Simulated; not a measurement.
Program: an electronic-structure code.

input.yaml

```yaml
accuracy: low
crystal:
  lattice:
    - [5.373995, 0.0, 0.0]
    - [0.0, 5.373995, 0.0]
    - [0.0, 0.0, 5.373995]
  atoms:
    - { symbol: O, position: [0.1656882, 0.06239258, 0.70777032] }
    - { symbol: H, position: [0.13167316, 0.2228206, 0.7565697] }
    - { symbol: H, position: [0.05256275, -0.04897857, 0.7957908] }
    - { symbol: O, position: [0.71321621, 0.95750684, 1.00187439] }
    - { symbol: H, position: [0.63743091, 1.10708908, 1.07642477] }
    - { symbol: H, position: [0.53458464, 0.89581091, 0.96242562] }
    - { symbol: O, position: [0.59250694, 0.37867411, 0.14245378] }
    - { symbol: H, position: [0.55865696, 0.45440576, 0.30720266] }
    - { symbol: H, position: [0.72175926, 0.48142376, 0.07642516] }
    - { symbol: O, position: [0.05618737, 0.53314456, 0.91994821] }
    - { symbol: H, position: [4.266e-05, 0.66297402, 0.80482254] }
    - { symbol: H, position: [0.15525496, 0.61789698, 1.05336097] }
    - { symbol: S, position: [0.56610762, 0.83855823, 0.49729932] }
    - { symbol: O, position: [0.65143393, 0.62564357, 0.65228478] }
    - { symbol: O, position: [0.34994679, 0.81210932, 0.33961784] }
basis:
  ecutwfc: 420.0
kpoints:
  mp_grid: { grid: [1, 1, 1] }
hamiltonian:
  xc: pbe
  dispersion: d3bj
scf:
  occupations: { method: fermi_dirac, width: 0.05 }
  lower_state_search: "off"
  max_iter: 94
md:
  timestep: 50.0
  n_steps: 25
  ensemble: npt_langevin
  temperature: 700.0
  initial_velocities: maxwell_boltzmann
  seed: 45015
  friction: 0.02
  pressure: 20.0
  fix_cell: [angles]
```

Launched with:

```bash
$ dft run input.yaml --threads 1 --pin off --max-ram 3072MiB --backend cpu --events-out ev --progress --plain --runs-dir out
```

Question: What happens when this is run, and what is wrong with the input?

Answer: The time step is many times too long. The program accepted the input, but its numbers aren't properties of this system. The run ended with an error.

```
md step     0: t =     0.00 fs  T =   653.3 K  F+E_penalty+E_count = -4432.73935662 eV  E_kin = 1.266748 eV  conserved = -4412.40326583 eV  P_inst = 2.9762 GPa  V = 155.2000 Å³  selection 1  (10 SCF iters)
[... lines left out ...]
Error: the trajectory broke down at step 6: the cell has come to a rate or to vectors that no solve can be made at, or its volume has changed by a factor of 2 in that one step. The stress is far from md.pressure or a slab's md.stress_2d (relax the cell to it first: relax.cell), or md.timestep is …
```

The PBE-D3(BJ) dynamics run behind this (15 atoms in its input) lasted 27 s of wall time on one thread of Arm Neoverse V1, with a peak memory of 0.32 GiB. The host was shared, and the program was a development build.
